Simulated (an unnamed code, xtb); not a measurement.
Ranking isomers of C4H8GaN

5 gas-phase structures of C4H8GaN, from a drawn sample of its isomers (lower ones may exist). Each was relaxed with GFN2-xTB; where two conformers were screened, the lower at r2SCAN-D4/def2-SVP is listed:

A. a singlet given by its coordinates
B. `C[CH2][GaH][CH2]C#N`, a singlet
C. `[CH3][GaH][C@@H](C)C#N`, a singlet
D. `C[CH2][Ga]([CH3])[C]#N`, a singlet
E. a singlet given by its coordinates

A (Å):

```json
{"atom": "C", "x (Å)": "-0.0892", "y (Å)": "1.1542", "z (Å)": "-1.9562"}
{"atom": "C", "x (Å)": "-0.8818", "y (Å)": "-1.4439", "z (Å)": "0.5507"}
{"atom": "C", "x (Å)": "-2.6114", "y (Å)": "-1.1993", "z (Å)": "-2.4713"}
{"atom": "C", "x (Å)": "-3.4251", "y (Å)": "-0.2477", "z (Å)": "-1.7994"}
{"atom": "Ga", "x (Å)": "-1.0570", "y (Å)": "-0.4902", "z (Å)": "-1.2424"}
{"atom": "N", "x (Å)": "-3.9097", "y (Å)": "0.5719", "z (Å)": "-1.1495"}
{"atom": "H", "x (Å)": "0.4846", "y (Å)": "1.6493", "z (Å)": "-1.1681"}
{"atom": "H", "x (Å)": "0.5963", "y (Å)": "0.9011", "z (Å)": "-2.7697"}
{"atom": "H", "x (Å)": "-0.8273", "y (Å)": "1.8626", "z (Å)": "-2.3429"}
{"atom": "H", "x (Å)": "0.0387", "y (Å)": "-1.1620", "z (Å)": "1.0688"}
{"atom": "H", "x (Å)": "-1.7296", "y (Å)": "-1.1681", "z (Å)": "1.1849"}
{"atom": "H", "x (Å)": "-0.8934", "y (Å)": "-2.5311", "z (Å)": "0.4282"}
{"atom": "H", "x (Å)": "-2.9715", "y (Å)": "-2.2155", "z (Å)": "-2.2998"}
{"atom": "H", "x (Å)": "-2.5596", "y (Å)": "-0.9868", "z (Å)": "-3.5408"}
```

Close contacts (Å): C1–Ga5 2.04, C2–Ga5 2.04, C3–C4 1.42, C3–Ga5 2.10, C4–Ga5 2.44, C4–N6 1.15, C1–H7 1.09, C1–H8 1.09, C1–H9 1.09, C2–H10 1.09, C2–H11 1.09, C2–H12 1.09, C3–H13 1.09, C3–H14 1.09.

E (Å):

```
atom    x (Å)    y (Å)    z (Å)
   C   0.3453   1.8249  -1.3806
   C  -0.7780  -1.6017  -2.3691
   C  -1.3264  -0.9534   3.0188
   C  -1.0584  -0.6800   1.7771
  Ga  -0.3976  -0.0478  -1.1160
   N  -0.8100  -0.4222   0.6251
   H  -0.0206   2.2656  -2.3105
   H   0.0490   2.4606  -0.5433
   H   1.4366   1.8023  -1.4259
   H  -0.0529  -2.4030  -2.2082
   H  -0.7247  -1.2922  -3.4149
   H  -1.7735  -2.0054  -2.1688
   H  -1.7186  -1.9109   3.3033
   H  -1.1633  -0.2292   3.7938
```

Close contacts (Å): C1–Ga5 2.03, C2–Ga5 2.03, C3–C4 1.30, C4–N6 1.21, Ga5–N6 1.83, C1–H7 1.09, C1–H8 1.09, C1–H9 1.09, C2–H10 1.09, C2–H11 1.09, C2–H12 1.09, C3–H13 1.07, C3–H14 1.07.

Estimate their order in r2SCAN-D4/def2-SVP energy at these geometries, lowest first.

Calculated order at r2SCAN-D4/def2-SVP: D (0.0), A (1.7), E (2.4), C (11.0), B (11.8) kcal/mol. Less than 1 kcal/mol parts A and E; C and B, so the order within those pairs means little.

Energies above the lowest of each column, in kcal/mol; the last columns are at B3LYP-D3(BJ)/def2-SVP geometries:

```json
{"structure": "D", "GFN2-xTB": "15.1", "HF/STO-3G": "0.0", "r2SCAN-D4/def2-SVP": "0.0", "B3LYP-D3(BJ)/def2-SVP": "0.0", "CCSD(T)/def2-SVP + ΔMP2/def2-TZVPP": "0.0"}
{"structure": "A", "GFN2-xTB": "8.8", "HF/STO-3G": "19.3", "r2SCAN-D4/def2-SVP": "1.7", "B3LYP-D3(BJ)/def2-SVP": "2.3", "CCSD(T)/def2-SVP + ΔMP2/def2-TZVPP": "3.7"}
{"structure": "E", "GFN2-xTB": "0.0", "HF/STO-3G": "24.0", "r2SCAN-D4/def2-SVP": "2.4", "B3LYP-D3(BJ)/def2-SVP": "5.7", "CCSD(T)/def2-SVP + ΔMP2/def2-TZVPP": "13.9"}
{"structure": "C", "GFN2-xTB": "6.4", "HF/STO-3G": "26.3", "r2SCAN-D4/def2-SVP": "11.0", "B3LYP-D3(BJ)/def2-SVP": "10.8", "CCSD(T)/def2-SVP + ΔMP2/def2-TZVPP": "14.6"}
{"structure": "B", "GFN2-xTB": "8.7", "HF/STO-3G": "26.0", "r2SCAN-D4/def2-SVP": "11.8", "B3LYP-D3(BJ)/def2-SVP": "11.4", "CCSD(T)/def2-SVP + ΔMP2/def2-TZVPP": "16.0"}
```

CCSD(T)/def2-SVP + ΔMP2/def2-TZVPP puts D lowest; GFN2-xTB picks E. Flexible structures stand in one conformer each, not always the lowest. E keeps a small imaginary mode. The ΔMP2 step shifts differences by up to 3.2 kcal/mol, which makes them less sure. ΔMP2 is the change of the MP2 energy from the smaller to the larger basis.

Over these structures GFN2-xTB departs from r2SCAN-D4/def2-SVP by 7.0 kcal/mol on average once a common shift is removed. The r2SCAN-D4/def2-SVP energy: about 1.6 s on a shared host (unnamed code).

Hardware used for the timed runs behind this: 2 threads of Intel Xeon 6975P-C (Granite Rapids). The machines were shared with other jobs. The unnamed code was a development build.
